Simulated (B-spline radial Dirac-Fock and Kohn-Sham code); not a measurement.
Compton profile of U

System: neutral uranium, [Rn] 5f4 7s2 (an excited configuration).

Input file task.json (cfg lists n, l and occupation; rrms is the nuclear radius in fm):

```json
{"items": [{
  "Z": 92,
  "q": 0,
  "cfg": [[1, 0, 2], [2, 0, 2], [2, 1, 6], [3, 0, 2], [3, 1, 6], [3, 2, 10], [4, 0, 2], [4, 1, 6], [4, 2, 10], [4, 3, 14], [5, 0, 2], [5, 1, 6], [5, 2, 10], [5, 3, 4], [6, 0, 2], [6, 1, 6], [7, 0, 2]],
  "A": 238,
  "rrms": 5.8571,
  "do": ["scatter"],
  "s": [0.0, 0.05, 0.1, 0.15, 0.2, 0.25, 0.3, 0.35, 0.4, 0.45, 0.5, 0.6, 0.7, 0.8, 0.9, 1.0, 1.1, 1.2, 1.4, 1.6, 1.8, 2.0, 2.5, 3.0, 3.5, 4.0, 5.0, 6.0],
  "pz": [0, 0.1, 0.14, 0.19, 0.25, 0.35, 0.48, 0.65, 0.89, 1.2, 1.7, 2.3, 3.1, 4.2, 5.8, 7.9, 11.0, 15.0, 20.0, 27.0, 37.0],
  "hv_scatter": [2000, 5000, 10000, 17479.3, 20000, 30000, 500000, 1000000]
}]}
```

Run with: `python xray_run.py task.json out`

Model: the impulse approximation on Dirac-Fock orbitals of the configuration average with a finite nucleus. Program: an atomic code on a B-spline grid. pz is in atomic units of momentum; subshell profiles are per electron, for a selection of subshells; open shells are spread over both j values by their weights.

| pz | J total | J 2p3/2 | J 3p3/2 | J 3d3/2 | J 7s1/2 |
| --- | --- | --- | --- | --- | --- |
| 0.14 | 13.17 | 0.0152 | 0.0379 | 0.0243 | 1.46 |
| 0.19 | 12.44 | 0.0152 | 0.0379 | 0.0243 | 1.11 |
| 0.25 | 11.62 | 0.0152 | 0.0379 | 0.0243 | 0.730 |
| 0.35 | 10.61 | 0.0152 | 0.0379 | 0.0243 | 0.302 |
| 0.48 | 9.892 | 0.0152 | 0.0379 | 0.0243 | 0.0986 |
| 0.65 | 9.275 | 0.0152 | 0.0379 | 0.0243 | 0.0683 |
| 0.89 | 8.309 | 0.0152 | 0.0379 | 0.0243 | 0.0567 |
| 1.2 | 7.118 | 0.0152 | 0.0379 | 0.0243 | 0.0238 |
| 1.7 | 5.898 | 0.0152 | 0.0379 | 0.0243 | 0.00480 |
| 2.3 | 4.969 | 0.0152 | 0.0378 | 0.0243 | 0.00386 |
| 3.1 | 3.854 | 0.0152 | 0.0376 | 0.0243 | 0.00198 |
| 4.2 | 2.817 | 0.0152 | 0.0369 | 0.0243 | 0.000482 |
| 5.8 | 2.142 | 0.0152 | 0.0349 | 0.0242 | 0.000373 |
| 7.9 | 1.550 | 0.0151 | 0.0300 | 0.0238 | 0.000115 |
| 11 | 0.9277 | 0.0147 | 0.0202 | 0.0219 | 4.73e-05 |
| 15 | 0.5375 | 0.0138 | 0.00915 | 0.0174 | 2.45e-05 |
| 20 | 0.3079 | 0.0120 | 0.00292 | 0.0109 | 5.33e-06 |
| 27 | 0.1593 | 0.00883 | 0.00163 | 0.00468 | 4.18e-06 |
| 37 | 0.07326 | 0.00487 | 0.00142 | 0.00123 | 1.51e-06 |

Q: What is the peak value J(0), and which subshell contributes most to it?

A: J(0) = 14.35. The 7s1/2 subshell gives the largest part, 28 %.

Mean momentum ⟨p⟩ by subshell (a.u.): 1s1/2 111, 2s1/2 39.6, 2p1/2 51.3, 2p3/2 41.3, 3s1/2 19.6, 3p1/2 23.3, 3p3/2 20.3, 3d3/2 24.4, 3d5/2 23.5, 4s1/2 10.5, 4p1/2 11.8, 4p3/2 10.6, 4d3/2 11.9, 4d5/2 11.5, 4f5/2 12.5, 4f7/2 12.3, 5s1/2 5.18, 5p1/2 5.57, 5p3/2 5.00, 5d3/2 5.04, 5d5/2 4.86, 5f5/2 3.40, 5f7/2 3.28, 6s1/2 2.15, 6p1/2 2.17, 6p3/2 1.84, 7s1/2 0.528.

Values without a named source are computed, but for edge energies of neutral atoms, which are taken from tables.
